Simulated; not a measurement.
Reactions of CH$_{7}$GeNO (`[NH2][GeH2][CH2]O`).

Isolated molecules relaxed with PBE0-D4/def2-TZVP; ΔE leaves out vibrations. CBS: MP2 limit from def2 TZ/QZ plus the TZ coupled-cluster correction, frozen cores. This one scheme is used for every species, atoms too. No spin–orbit coupling; open shells (•) take unrestricted orbitals. Spin–orbit coupling would lower the free atoms: a little for C, O; clearly for Ge. For Ge outer-core shells are correlated without core-valence functions, so the limit isn't a true one: a few kJ/mol of doubt a bond, and 10 to 20 or more in all where bonds break to atoms. Scalar relativity is left out up to krypton. One conformer a species, not always the lowest.

| reaction | MP2/CBS(def2) (kJ/mol) | HF/CBS(def2) (kJ/mol) | CCSD/CBS(def2) (kJ/mol) | CCSD(T)/CBS(def2) (kJ/mol) |
| --- | --- | --- | --- | --- |
| `[NH2][GeH2][CH2]O` + HCl → `[NH2][GeH2][CH2]Cl` + H₂O | -42 | -35 | -35 | -35 |
| `[NH2][GeH2][CH2]O` + `N[SiH](O)F` → `[NH2][GeH2][O][SiH](N)F` + CH₃OH | -75 | -104 | -77 | -75 |
| `[NH2][GeH2][CH2]O` → C• + Ge• + 7 H• + N• + O• | 3705 | 2519 | 3621 | 3676 |
| `[NH2][GeH2][CH2]O` + `N=CO` → `N=[C](O)[GeH2][NH2]` + CH₃OH | 1 | -9 | 0 | 1 |
| `[NH2][GeH2][CH2]O` → `[NH2][GeH]` + CH₃OH | 78 | 36 | 63 | 67 |
| `[NH2][GeH2][CH2]O` → `[CH2]` (triplet) + `[NH2][GeH2][OH]` | 338 | 165 | 318 | 331 |
| `[NH2][GeH2][CH2]O` + `C[SiH3]` → `[NH2][GeH2][CH2][SiH3]` + CH₃OH | -12 | -19 | -12 | -11 |
| `[NH2][GeH2][CH2]O` + `N[SiH2]N` → `N[SiH2]NCO` + `[NH2][GeH3]` | 33 | 8 | 28 | 30 |
| `[NH2][GeH2][CH2]O` + `BO` → `O[BH][GeH2][CH2]O` + NH₃ | 27 | 33 | 21 | 21 |
| `[NH2][GeH2][CH2]O` + `N[SiH2]N` → `N[SiH2][NH][GeH2][NH2]` + CH₃OH | -42 | -60 | -42 | -41 |

Largest T1 diagnostic: 0.015, for `[NH2][GeH]`.

Wall times of runs on species here (2 to 14 atoms): PBE0-D4/def2-TZVP relaxation (21 runs), 0.65 to 79 s each on 2 to 4 threads, plus one NVIDIA H100 GPU for 2 of the runs; PBE0-D4/def2-TZVP vibrational analysis (13 runs), 0.8 to 89 s each on 2 to 4 threads. They ran on various AMD EPYC, Arm Neoverse and Intel Xeon processors (where recorded). Some hosts and some GPUs were shared with other jobs. The program was a development build.
